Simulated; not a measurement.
Values are calculated unless marked as measured or tabulated.
Br+, configuration [Ar] 3d10 4s2 4p4. Level of theory: scalar-relativistic Kohn-Sham, r2SCAN, spin-polarised, spherical densities, finite nucleus; open shells are filled with parallel spins first; meta-GGA in the generalised Kohn-Sham scheme; Fermi nuclear charge, rms radius 4.1629 fm (a radial shooting solver on a logarithmic mesh with Libxc functionals).

Local quantities along the radius. ELF = 1/(1 + alpha^2) is the electron localisation function; alpha = (tau - tau_W)/tau_unif compares the Pauli kinetic energy density with that of the uniform gas (summed over spins); s = |grad rho|/(2 (3 pi^2)^(1/3) rho^(4/3)) is the reduced gradient; r v_xc is r times the local exchange-correlation potential of spin up (hartree bohr, multiplicative part alone). tau is taken from the large components.

r (bohr)    ELF    alpha       s    r v_xc
0.00246   1.000  0.01985  0.5056   -0.1233
0.002819  1.000  0.02027  0.4933   -0.1347
0.003204  1.000  0.02080  0.4840   -0.1468
0.00367   1.000  0.02155  0.4765   -0.1613
0.004205  0.999  0.02250  0.4713   -0.1775
0.004817  0.999  0.02372  0.4682   -0.1956
0.005475  0.999  0.02515  0.4672   -0.2144
0.006273  0.999  0.02706  0.4682   -0.2364
0.007187  0.999  0.02949  0.4714   -0.2606
0.008168  0.999  0.03238  0.4765   -0.2853
0.009358  0.999  0.03631  0.4844   -0.3138
0.01072   0.998  0.04145  0.4948   -0.3443
0.01228   0.998  0.04827  0.5082   -0.3768
0.01396   0.997  0.05687  0.5238   -0.4090
0.01599   0.995  0.06937  0.5438   -0.4447
0.01832   0.992  0.08701  0.5679   -0.4817
0.02099   0.987   0.1126  0.5963   -0.5200
0.02386   0.979   0.1479  0.6269   -0.5572
0.02734   0.960   0.2043  0.6631   -0.5982
0.03132   0.922   0.2917  0.7007   -0.6386
0.03588   0.845   0.4277  0.7349   -0.6662
0.04078   0.722   0.6199  0.7552   -0.6526
0.04672   0.550   0.9046  0.7491   -0.5847
0.05353   0.394    1.239  0.6964   -0.5521
0.06084   0.311    1.488  0.5981   -0.5946
0.0697    0.299    1.530  0.4652   -0.6904
0.07986   0.365    1.319  0.3513   -0.6997
0.09149   0.495    1.010  0.2936   -0.8263
0.104     0.631   0.7653  0.2939   -0.9323
0.1191    0.736   0.5984  0.3358   -0.9980
0.1365    0.786   0.5223  0.4043    -1.032
0.1564    0.780   0.5318  0.4881    -1.064
0.1777    0.710   0.6399  0.5697    -1.069
0.2036    0.543   0.9171  0.6319   -0.9668
0.2333    0.343    1.383  0.6121   -0.8562
0.2651    0.249    1.737  0.4795   -0.9442
0.3038    0.285    1.585  0.2956   -0.8533
0.348     0.448    1.111  0.2066    -1.157
0.3987    0.634   0.7595  0.2293    -1.314
0.4532    0.739   0.5945  0.3034    -1.388
0.5192    0.778   0.5348  0.4070    -1.378
0.5948    0.761   0.5608  0.5284    -1.367
0.6815    0.683   0.6814  0.6682    -1.294
0.7745    0.535   0.9316  0.8050    -1.102
0.8874    0.331    1.421  0.9032   -0.9231
1.017     0.205    1.967  0.8542   -0.9007
1.165     0.219    1.888  0.6642    -1.004
1.324     0.382    1.271  0.5342    -1.066
1.517     0.634   0.7595  0.5387    -1.074
1.738     0.781   0.5288  0.6496    -1.118
1.975     0.819   0.4703  0.8188    -1.111
2.263     0.796   0.5068   1.069    -1.068
2.592     0.713   0.6341   1.428   -0.9905
2.97      0.556   0.8942   1.966   -0.8363
3.375     0.349    1.366   2.754   -0.4342
3.867     0.148    2.397   4.117   -0.2787
4.43      0.043    4.691   6.477   -0.1241
5.076     0.009    10.32   10.83   -0.1515
5.769     0.002    24.51   18.72   -0.1101
6.609     0.000    71.48   36.17  -0.06067

On this mesh the ELF has minima near r = 0.070, 0.27, 1.0 bohr, which separate the shells, and maxima near 0.0016 (1.00), 0.14 (0.79), 0.52 (0.78), 2.0 (0.82).

Self-consistent cycle (total energy in hartree, residual of the potential): 1: -2603.299321, 5e+00; 2: -2605.566725, 2e+00; 3: -2606.364181, 7e-01; 4: -2606.397631, 2e-01; 5: -2606.403940, 7e-02; 6: -2606.404808, 5e-03; 7: -2606.404807, 6e-04; 8: -2606.404803, 4e-05; 9: -2606.404803, 2e-05; 10: -2606.404803, 2e-05; 11: -2606.404803, 3e-06.

Timing: the calculation behind this took 0.24 s of wall time on one thread of Intel Xeon Platinum 8259CL. The host was shared with other jobs, which can slow a run.
